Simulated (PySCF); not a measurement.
Electron correlation in Rn⁺ (radon, charge +1)

[Xe] 4f14 5d10 6s1 6p6, 2S determinant (an excited configuration). Calculation: PySCF 2.14, in aug-cc-pVTZ-DK3; scalar relativity by spin-free X2C-1e. Frozen: [Xe] 4f14 5d10; 7 electrons correlated.

MP2 pair energies summed by pair of shells (mhartree):

| pair | energy | share (%) |
| --- | --- | --- |
| 6p-6p | -153.03 | 90.3 |
| 6s-6p | -16.37 | 9.7 |

Total MP2 correlation energy: -169.41 mhartree.

Same-spin part -28.52 and opposite-spin part -140.89 mhartree; SCS-MP2 scales them by 1/3 and 6/5 to -178.58 mhartree.
